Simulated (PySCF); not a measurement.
## MP2, SCS-MP2 and SOS-MP2 from spin components

System: dichloromethane (CH$_{2}$Cl$_{2}$), singlet, at a GFN2-xTB geometry. Level: MP2/6-311G** run with PySCF. Sums are taken with unrounded values, so a last digit can differ.

Input for PySCF:
```python
from pyscf import gto, scf, mp

mol = gto.M(
    atom='''
C    -0.01277935    0.00575548    0.78091376
Cl    0.02591339    1.46008427   -0.22991785
Cl   -0.01872900   -1.46331993   -0.20910236
H    -0.92568470    0.02391950    1.37405321
H     0.88022607   -0.00344613    1.40380793
''',
    basis='6-311g**',
    verbose=4,
)

mf = scf.RHF(mol)
mf.kernel()

pt = mp.MP2(mf, frozen=11)
pt.kernel()
print('E(MP2) = %.10f' % pt.e_tot)
```

It gave an SCF energy of -958.046001 Eh, a same-spin correlation energy of -0.108011 Eh and an opposite-spin one of -0.319562 Eh.

Question: Work out the MP2, SCS-MP2 (6/5 and 1/3) and SOS-MP2 (1.3 and 0) correlation and total energies.

Answer: MP2: -0.319562 + (-0.108011) = -0.427573 Eh, total -958.473574 Eh, as the program printed. SCS-MP2: 1.2 × (-0.319562) + (-0.108011)/3 = -0.419478 Eh, total -958.465479 Eh. SOS-MP2: 1.3 × (-0.319562) = -0.415430 Eh, total -958.461432 Eh. Opposite spins carry 75 % of the MP2 correlation; same-spin pairs are already kept apart by exchange.
